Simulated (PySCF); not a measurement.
## `C=NC(C)(C)CF`: 4 charge schemes on one density

Compound: C5H10FN.
Structure used (GFN2-xTB), in Å, numbered top down from 1:
```
atom  x, y, z in Å
C1     2.207    0.248    0.087
N2     1.102    0.633    0.522
C3    -0.168    0.114    0.068
C4    -1.101    1.324   -0.058
C5    -0.149   -0.686   -1.240
C6    -0.687   -0.777    1.211
F7     0.099   -1.892    1.358
H8     2.374   -0.502   -0.689
H9     3.093    0.695    0.519
H10   -0.761    1.962   -0.870
H11   -2.119    1.005   -0.262
H12   -1.082    1.901    0.862
H13   -1.170   -0.899   -1.548
H14    0.374   -1.630   -1.109
H15    0.339   -0.112   -2.025
H16   -0.657   -0.239    2.162
H17   -1.700   -1.131    0.999
```

Density: PBE0/pcSseg-1 (PySCF); schemes: Mulliken, IAO, Hirshfeld and ESP-fitted. The structure is a single GFN2-xTB conformer in the gas phase; no vibrational or solvent corrections.

Do the Mulliken, IAO, Hirshfeld and ESP-fitted schemes agree on where the charge is lowest?

The schemes don't all agree: Mulliken C3 (-0.429); IAO C5 (-0.443); Hirshfeld N2 (-0.135); ESP-fitted C4 (-0.626).

Do the Mulliken, IAO, Hirshfeld and ESP-fitted schemes agree on where the charge is highest?

The schemes don't all agree: Mulliken C6 (+0.308); IAO H9 (+0.152); Hirshfeld C3 (+0.053); ESP-fitted C3 (+0.737).

What partial charge does each atom carry?

In e:

| atom | environment | Mulliken | IAO | Hirshfeld | ESP-fitted |
| --- | --- | --- | --- | --- | --- |
| C1 | imine carbon | +0.021 | -0.123 | +0.003 | +0.165 |
| N2 | imine nitrogen | -0.349 | -0.264 | -0.135 | -0.606 |
| C3 | sp3 carbon bound to nitrogen | -0.429 | +0.124 | +0.053 | +0.737 |
| C4 | methyl carbon | -0.143 | -0.418 | -0.121 | -0.626 |
| C5 | methyl carbon | -0.194 | -0.443 | -0.129 | -0.560 |
| C6 | sp3 C–F carbon | +0.308 | +0.043 | +0.022 | +0.004 |
| F7 | alkyl fluorine | -0.336 | -0.328 | -0.116 | -0.232 |
| H8 | hydrogen on a C=N carbon | +0.092 | +0.109 | +0.044 | +0.036 |
| H9 | hydrogen on a C=N carbon | +0.117 | +0.152 | +0.051 | +0.076 |
| H10 | methyl hydrogen | +0.118 | +0.148 | +0.043 | +0.186 |
| H11 | methyl hydrogen | +0.103 | +0.134 | +0.041 | +0.132 |
| H12 | methyl hydrogen | +0.121 | +0.151 | +0.040 | +0.140 |
| H13 | methyl hydrogen | +0.117 | +0.144 | +0.044 | +0.126 |
| H14 | methyl hydrogen | +0.130 | +0.148 | +0.035 | +0.143 |
| H15 | methyl hydrogen | +0.119 | +0.141 | +0.039 | +0.138 |
| H16 | methylene hydrogen | +0.109 | +0.147 | +0.043 | +0.080 |
| H17 | methylene hydrogen | +0.095 | +0.134 | +0.044 | +0.063 |

Mean size of the charges over all atoms: ESP-fitted 0.238 e, IAO 0.185 e, Mulliken 0.171 e, Hirshfeld 0.059 e. Each set sums to the total charge, 0, to within 0.001 e. The ESP scheme is a least-squares fit of atom-centred charges to the potential on four shells outside the van der Waals surface, with the total charge fixed. The Mulliken scheme gives each basis function's population to the atom it is centred on and halves the overlap population of two atoms between them.

How closely do the schemes follow one another over all atoms?

Correlation coefficient and root-mean-square difference: IAO with Hirshfeld 0.97, 0.147 e; Hirshfeld with ESP-fitted 0.87, 0.270 e; IAO with ESP-fitted 0.82, 0.198 e; Mulliken with Hirshfeld 0.66, 0.165 e; Mulliken with IAO 0.63, 0.180 e; Mulliken with ESP-fitted 0.27, 0.337 e.

How many electrons does the Mulliken scheme count on C3?

Z − q = 6 − (-0.429) ≈ 6.430.

Sum the charges by element, for elements with more than one atom.

| element | atoms | Mulliken | IAO | Hirshfeld | ESP-fitted |
| --- | --- | --- | --- | --- | --- |
| C | 5 | -0.437 | -0.816 | -0.173 | -0.280 |
| H | 10 | +1.123 | +1.408 | +0.424 | +1.119 |

The run behind these numbers computed NMR shieldings as well. Cost: about 60 s of CPU time on one thread; the machine was shared, so the figure is rough.
